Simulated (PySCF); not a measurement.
C4H7FSi, SMILES C(=C([SiH2]C)F)=C. Atoms are numbered in the order given.

```xyz
13

C      2.8929     0.2513     0.5080
C      1.6981     0.0529     0.0066
C      0.4683    -0.1538    -0.4136
F      0.1829    -0.1678    -1.7520
Si    -1.0454    -0.4376     0.6742
C     -2.3581     0.8249     0.2299
H      3.2554     1.2597     0.7452
H      3.5793    -0.5834     0.7002
H     -0.6071    -0.3321     2.0965
H     -1.5566    -1.8184     0.4128
H     -2.0234     1.8456     0.4720
H     -2.5658     0.7814    -0.8510
H     -3.2993     0.6316     0.7683
```
Charge 0, spin multiplicity 1.

Geometry optimised at r2SCAN-D4/def2-SVP. The structure was generated by enumeration, and PubChem lists no compound with its InChIKey, so it may never have been made. One conformer was computed; it need not be the lowest.

These are CAM-B3LYP/def2-TZVP run with PySCF values and carry that method's errors.

Atomic charges (e):

```csv
atom,IAO,meta-Löwdin
C1,-0.32,-0.26
C2,-0.01,-0.01
C3,-0.04,0.00
F4,-0.29,-0.29
Si5,0.84,0.68
C6,-0.72,-0.59
H7,0.17,0.14
H8,0.17,0.14
H9,-0.14,-0.10
H10,-0.14,-0.11
H11,0.16,0.13
H12,0.16,0.13
H13,0.16,0.13
```

Task: Give the Mayer and Wiberg (Löwdin basis) orders of the bonds. (An estimate is asked for; the answer gives what the named calculation found.)

Result: 
| bond | Mayer | Wiberg |
|---|---|---|
| C1–C2 | 1.94 | 2.17 |
| C2–C3 | 1.75 | 2.00 |
| C3–F4 | 1.01 | 1.64 |
| C3–Si5 | 1.00 | 1.03 |
| Si5–C6 | 0.99 | 1.23 |
| C1–H7 | 0.94 | 0.87 |
| C1–H8 | 0.94 | 0.87 |
| Si5–H9 | 0.96 | 0.91 |
| Si5–H10 | 0.96 | 0.91 |
| C6–H11 | 0.95 | 0.90 |
| C6–H12 | 0.95 | 0.90 |
| C6–H13 | 0.95 | 0.90 |
